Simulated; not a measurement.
Reactions of `BCC(O)=S`.

Gas-phase electronic energies from the program, PBE0-D4/def2-TZVP geometries. CCSD(T)/CBS adds triple-zeta CCSD(T) − MP2 to the extrapolated MP2 energy (def2 sets, frozen cores). This one scheme is used for every species. Functionals use def2-TZVPP. B3LYP here is the variant with VWN-RPA as its local correlation; programs differ in this. For Se outer-core shells are correlated without core-valence functions, which leaves a few kJ/mol of doubt a bond. Scalar relativity is left out up to krypton. Each species was taken in one conformer, which may not be the lowest.

```
                                                reaction  ωB97M-V (kJ/mol)  r2SCAN-D4 (kJ/mol)  MP2/CBS(def2) (kJ/mol)  B3LYP-D4 (kJ/mol)  CCSD(T)/CBS(def2) (kJ/mol)
                     `BCC(O)=S` + CH₄ → `BCC(C)=S` + H₂O                10                  20                      -7                 12                          -4
`BCC(O)=S` + `F[SiH2][SeH]` → `B[Se][SiH2]F` + `CC(O)=S`              -101                -105                    -111               -104                        -108
                     `BCC(O)=S` + NH₃ → `BN` + `CC(O)=S`              -169                -168                    -165               -171                        -164
                     `BCC(O)=S` + H₂O → `OC(O)=S` + `BC`               -30                 -33                     -12                -29                         -14
                                  `BCC(O)=S` → `OC1CBS1`               -99                 -95                    -105                -86                        -101
```

Largest T1 diagnostic: 0.017, for `CC(O)=S`.

Wall times of runs on species here (3 to 12 atoms): PBE0-D4/def2-TZVPP single point (12 runs), 0.2 to 4.2 s each; B3LYP-D4/def2-TZVPP single point (12 runs), 0.25 to 6 s each; PBE0-D4/def2-TZVP relaxation (12 runs), 0.8 to 52 s each; CCSD(T)/def2-TZVPP single point (12 runs), 0.3 s to 3.1 min each. They ran on 2 to 4 threads of various AMD EPYC, Arm Neoverse and Intel Xeon processors (where recorded). Some hosts were shared with other jobs. The program was a development build.
